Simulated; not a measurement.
The numbers below are computed, except where a source is named.
Hf I, configuration [Kr] 4d10 4f14 5s2 5p5 5d2 6s2 6d1 (not the ground configuration).

Code: a radial shooting solver on a logarithmic mesh with Libxc functionals. Model: Dirac Kohn-Sham, PBEsol, spin-unpolarised, spherical densities, finite nucleus; open shells fill j = l - 1/2 first; Fermi nuclear charge, rms radius 5.347 fm.

Energy parts (hartree):
total: -15089.7032
kinetic: 16871.4399
electron-nucleus: -37556.6543
Hartree: 5900.1758
exchange-correlation: -304.6645

Orbitals (lengths in bohr, moments of r in powers of bohr):
1s1/2: occ. 2; eigenvalue (hartree) -2394.710; <r^2> 0.0004955; <r^4> 6.633e-07
2s1/2: occ. 2; eigenvalue (hartree) -409.5938; <r^2> 0.007588; <r^4> 0.0001003
2p1/2: occ. 2; eigenvalue (hartree) -391.3269; <r^2> 0.005434; <r^4> 0.00006072
2p3/2: occ. 4; eigenvalue (hartree) -347.5533; <r^2> 0.006640; <r^4> 0.00008646
3s1/2: occ. 2; eigenvalue (hartree) -93.56908; <r^2> 0.04972; <r^4> 0.003738
3p1/2: occ. 2; eigenvalue (hartree) -85.44709; <r^2> 0.04573; <r^4> 0.003315
3p3/2: occ. 4; eigenvalue (hartree) -76.06750; <r^2> 0.05240; <r^4> 0.004309
3d3/2: occ. 4; eigenvalue (hartree) -62.27636; <r^2> 0.04081; <r^4> 0.002956
3d5/2: occ. 6; eigenvalue (hartree) -60.22973; <r^2> 0.04265; <r^4> 0.003204
4s1/2: occ. 2; eigenvalue (hartree) -19.10594; <r^2> 0.2480; <r^4> 0.08952
4p1/2: occ. 2; eigenvalue (hartree) -15.77618; <r^2> 0.2568; <r^4> 0.09878
4p3/2: occ. 4; eigenvalue (hartree) -13.62755; <r^2> 0.2935; <r^4> 0.1290
4d3/2: occ. 4; eigenvalue (hartree) -8.14559; <r^2> 0.3246; <r^4> 0.1715
4d5/2: occ. 6; eigenvalue (hartree) -7.75211; <r^2> 0.3388; <r^4> 0.1869
5s1/2: occ. 2; eigenvalue (hartree) -2.77472; <r^2> 1.431; <r^4> 3.031
5p1/2: occ. 2; eigenvalue (hartree) -1.81996; <r^2> 1.773; <r^4> 4.854
5p3/2: occ. 3; eigenvalue (hartree) -1.52360; <r^2> 2.082; <r^4> 6.727
4f5/2: occ. 6; eigenvalue (hartree) -0.98639; <r^2> 0.5683; <r^4> 0.8394
4f7/2: occ. 8; eigenvalue (hartree) -0.92191; <r^2> 0.5907; <r^4> 0.9181
6s1/2: occ. 2; eigenvalue (hartree) -0.34500; <r^2> 10.56; <r^4> 169.4
5d3/2: occ. 2; eigenvalue (hartree) -0.33862; <r^2> 4.979; <r^4> 46.70
5d5/2: occ. 0; eigenvalue (hartree) -0.31560; <r^2> 5.318; <r^4> 53.43
6p1/2: occ. 0; eigenvalue (hartree) -0.17711; <r^2> 16.86; <r^4> 464.5
6p3/2: occ. 0; eigenvalue (hartree) -0.15036; <r^2> 20.09; <r^4> 668.3
7s1/2: occ. 0; eigenvalue (hartree) -0.05830; <r^2> 89.38; <r^4> 11500
6d3/2: occ. 1; eigenvalue (hartree) -0.02621; <r^2> 122.3; <r^4> 23050
6d5/2: occ. 0; eigenvalue (hartree) -0.02566; <r^2> 125.5; <r^4> 24130

The highest occupied level is 6d3/2 at -0.713 eV. The configuration is held as typed, so some empty levels lie below it. Summed over all electrons, <r^2> = 180.5 bohr^2, which gives a Langevin (diamagnetic) susceptibility term of -143 x 10^-6 cm^3/mol. The density falls to 0.001 e/bohr^3 at r = 4.64 bohr. The electron density at the nucleus is 1.207e+06 e/bohr^3.

Run time: the calculation behind this took 0.21 s of wall time on one thread (processor not recorded).
